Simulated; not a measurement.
This geometry of C₃H₇BFN (13 atoms, charge 0, multiplicity 1) is a first-order saddle point.

Method: RKS PBE0/STO-3G.

```xyz
13
Properties=species:S:1:pos:R:3
C -0.733 -2.096 0.265
C -0.990 -0.781 0.156
B 0.174 0.214 -0.030
N 1.577 -0.324 -0.078
C -0.135 1.784 -0.171
F -1.496 2.134 -0.071
H 0.308 -2.446 0.223
H -1.510 -2.861 0.398
H -2.028 -0.428 0.199
H 2.005 0.058 -0.965
H 2.122 0.223 0.643
H 0.453 2.345 0.596
H 0.272 2.142 -1.150
```

Q: Which two structures does it join? (They come from a converged band through this point; their orientation in space is the band's.)

A: No bond is made or broken. The height of N4 over the plane of its neighbours goes from 0.00 to 0.00 Å.

Initial state:

```xyz
13
Properties=species:S:1:pos:R:3
C -0.692 -2.075 0.369
C -0.892 -0.765 0.182
B 0.214 0.306 -0.064
N 1.555 -0.041 -0.121
C -0.192 1.848 -0.259
F -1.581 2.080 -0.171
H 0.308 -2.524 0.365
H -1.512 -2.782 0.541
H -1.929 -0.403 0.206
H 2.323 0.636 -0.282
H 1.904 -1.010 -0.007
H 0.334 2.477 0.500
H 0.180 2.216 -1.245
```

Final state:

```xyz
13
Properties=species:S:1:pos:R:3
C -0.694 -2.079 0.336
C -0.890 -0.762 0.197
B 0.216 0.309 -0.045
N 1.559 -0.034 -0.072
C -0.194 1.845 -0.277
F -1.569 2.095 -0.090
H 0.302 -2.534 0.290
H -1.515 -2.786 0.501
H -1.925 -0.397 0.253
H 1.908 -1.000 0.062
H 2.328 0.642 -0.229
H 0.396 2.508 0.400
H 0.098 2.155 -1.310
```

Q: How far does it lie above each of them?

A: 34.4 kcal/mol above the first and 34.4 kcal/mol above the second. This is the barrier of this one path; another mechanism may lie lower. Limits of this set-up: minimal basis.

Time of the run: 5.2 min on 1 thread of Arm Neoverse V2 (shared host), peak memory 0.1 GiB.
